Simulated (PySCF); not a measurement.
A series of related molecules

Computed, not measured: PySCF 2.14.0, TDDFT CAM-B3LYP/aug-cc-pVDZ excited states, vertical, gas phase. Geometry: PBE0-D3(BJ)/def2-SVP.

Each molecule in one low-energy conformer.

(1) How does the largest two-photon cross section among the few lowest singlets (linear parallel light, single beam, Lorentzian half width 0.1 eV, states within 0.08 eV summed) change along this series?
- FC(F)(F)C(Cl)(Cl)Cl (H on C replaced by CF3)
- ClC(Cl)(Cl)C(Cl)(Cl)Cl (H on C replaced by CCl3)
- FC(F)(F)CC(Cl)(Cl)Cl (H on C replaced by CH2CF3)

## Answers

(1) 
```csv
molecule,S1 (eV),f(S1),largest σ (GM),at photon λ (nm)
FC(F)(F)C(Cl)(Cl)Cl,6.58,0.000,0.2,337
ClC(Cl)(Cl)C(Cl)(Cl)Cl,6.46,0.000,0.0,–
FC(F)(F)CC(Cl)(Cl)Cl,6.44,0.000,0.1,336
```
The largest two-photon cross section among the few lowest singlets (linear parallel light, single beam, Lorentzian half width 0.1 eV, states within 0.08 eV summed) is lowest for ClC(Cl)(Cl)C(Cl)(Cl)Cl and highest for FC(F)(F)C(Cl)(Cl)Cl.

Time and hardware: 3 timed runs behind this (inputs of 8 to 11 atoms) needed 53 to 73 s of wall time each, on one thread of Arm Neoverse V1. The hosts were shared with other jobs.
